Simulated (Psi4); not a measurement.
lithium atom (Li), doublet.

Here is a job for Psi4.
```
memory 2 GB

molecule mol {
0 2
Li    0.000000    0.000000    0.000000
}

set {
  basis def2-sv(p)
  reference uks
}

energy('pbe')
print_variables()
```

Task: What does this run give for the number of basis functions, <S^2>, total energy, dipole moment?

Result: 
The number of basis functions is 9. The <S^2> comes out as 0.750 and the total energy is -14.907811 Ry. The dipole moment is 0.00 D.

These values belong to the state on which the SCF converged, which isn't shown to be the lowest.
